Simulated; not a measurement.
Values are calculated unless marked as measured or tabulated.
Effect of the nuclear size on neutral einsteinium, [Rn] 5f11 7s2. Code: a radial shooting solver on a logarithmic mesh with Libxc functionals. Model: Dirac Kohn-Sham, relativistic LDA (MacDonald-Vosko exchange, VWN5 correlation), spin-unpolarised, spherical densities, finite nucleus; open shells are shared between the two j in proportion to 2j + 1; Fermi nuclear charge, rms radius 5.85 fm. The rms radius is varied about that value; shifts are against it.

rms radius (fm)  total energy shift (eV)  density at nucleus (e/bohr^3)  1s1/2 shift (meV)  2s1/2 shift (meV)  6s1/2 shift (meV)  6p1/2 shift (meV)  7s1/2 shift (meV)  5f7/2 shift (meV)  7p1/2 (empty) shift (meV)
4.9203                              -210                      1.234e+07             -78900             -14400              -48.1              0.064              -2.14               6.88                       1.41
5.6048                             -56.6                      1.131e+07             -21300              -3870              -13.0              0.014             -0.577               1.85                      0.381
5.8505                                 0                      1.099e+07              0.000              0.000              0.000              0.000              0.000              0.000                      0.000
6.418                                134                      1.032e+07              50300               9140               30.6             -0.022               1.36              -4.38                     -0.898
6.7749                               220                      9.949e+06              82700              15000               50.3             -0.030               2.24              -7.20                      -1.48

Slopes of the eigenvalues against <r^2> in GHz/fm^2, as finite differences over the two radii next to the reference (eigenvalue slopes, not the field-shift constants of lines): 1s1/2 1770000, 2s1/2 322000, 6s1/2 1080, 6p1/2 -0.895, 7s1/2 47.9, 5f7/2 -154, 7p1/2 (empty) -31.6.

Run times: 5 timed runs behind this took 0.21 s of wall time each, on one thread (processor not recorded).
